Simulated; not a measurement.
Values are calculated unless marked as measured or tabulated.
Species: Cr. Configuration: [Ar] 3d3 4s1 4p2 (not the ground configuration). Code: a radial shooting solver on a logarithmic mesh with Libxc functionals. Model: scalar-relativistic Kohn-Sham, r2SCAN, spin-polarised, spherical densities, finite nucleus; open shells are filled with parallel spins first; meta-GGA in the generalised Kohn-Sham scheme; Fermi nuclear charge, rms radius 3.6452 fm.

Local quantities along the radius. ELF = 1/(1 + alpha^2) is the electron localisation function; alpha = (tau - tau_W)/tau_unif compares the Pauli kinetic energy density with that of the uniform gas (summed over spins); r v_xc is r times the local exchange-correlation potential of spin up (hartree bohr, multiplicative part alone); 4 pi r^2 rho is in e/bohr; s = |grad rho|/(2 (3 pi^2)^(1/3) rho^(4/3)) is the reduced gradient. tau is taken from the large components.

r (bohr)    ELF    alpha    r v_xc  4 pi r^2 rho       s
0.00239   1.000  0.01534  -0.09191        0.6570  0.4708
0.003137  1.000  0.01571   -0.1084         1.083  0.4536
0.004151  1.000  0.01647   -0.1305         1.790  0.4431
0.005449  1.000  0.01769   -0.1579         2.874  0.4390
0.007152  1.000  0.01961   -0.1922         4.525  0.4407
0.009463  0.999  0.02270   -0.2358         7.031  0.4489
0.01242   0.999  0.02751   -0.2869         10.43  0.4639
0.0163    0.999  0.03552   -0.3465         14.80  0.4877
0.02157   0.997  0.05036   -0.4157         20.00  0.5239
0.02831   0.994  0.07866   -0.4884         24.85  0.5742
0.03716   0.981   0.1400   -0.5652         28.15  0.6428
0.04917   0.920   0.2945   -0.6476         28.51  0.7295
0.06455   0.689   0.6726   -0.6376         25.87  0.7927
0.08472   0.348    1.369   -0.5377         22.62  0.7163
0.1121    0.290    1.564   -0.6906         22.60  0.4383
0.1471    0.540   0.9224   -0.8544         27.10  0.2925
0.1931    0.786   0.5219   -0.9903         31.41  0.3724
0.2555    0.833   0.4484    -1.056         28.45  0.5738
0.3354    0.594   0.8267   -0.8873         18.60  0.8336
0.4403    0.155    2.339   -0.7713         10.88  0.7272
0.5825    0.369    1.307    -1.044         11.08  0.2134
0.7646    0.780   0.5313    -1.267         13.16  0.3464
1.004     0.791   0.5133    -1.257         10.50  0.6313
1.317     0.537   0.9288    -1.003         5.389  0.9976
1.743     0.202    1.986   -0.8395         2.211   1.138
2.288     0.401    1.223   -0.9973         1.405  0.7106
3.003     0.730   0.6080   -0.9692         1.128  0.7906
3.973     0.739   0.5939   -0.8892        0.6653   1.276
5.215     0.517   0.9673   -0.7455        0.2502   2.252
6.846     0.151    2.371  -0.04510       0.05382   4.622
9.058     0.012    9.138   -0.1958      0.005525   11.76
11.89     0.000    55.67  -0.07092     0.0002712   37.50

On this mesh the ELF has minima near r = 0.097, 0.44, 1.7 bohr, which separate the shells, and maxima near 0.26 (0.83), 0.88 (0.82), 3.5 (0.77).

Timing: the calculation behind this took 0.18 s on one thread (processor not recorded).
